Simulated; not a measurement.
All-electron atom: Hf+ in [Xe] 4f14 6s2 7s1 (not the ground configuration). Method: scalar-relativistic Kohn-Sham, BLYP, spin-unpolarised, spherical densities, point nucleus; computed with a radial shooting solver on a logarithmic mesh with Libxc functionals.

X-ray form factor f0, the Fourier transform of the density (f0(0) = 71):

| sin(theta)/lambda (1/angstrom) | f0 (electrons) |
|---|---|
| 0.05 | 69.519 |
| 0.1 | 66.842 |
| 0.15 | 63.911 |
| 0.2 | 60.654 |
| 0.25 | 57.304 |
| 0.3 | 54.006 |
| 0.4 | 47.743 |
| 0.5 | 42.182 |
| 0.6 | 37.430 |
| 0.8 | 29.944 |
| 1 | 24.477 |
| 1.25 | 19.850 |
| 1.5 | 16.964 |
| 2 | 13.418 |

The run behind this needed 0.17 s of wall time on one thread of AMD EPYC 7R43. The host was shared with other jobs.
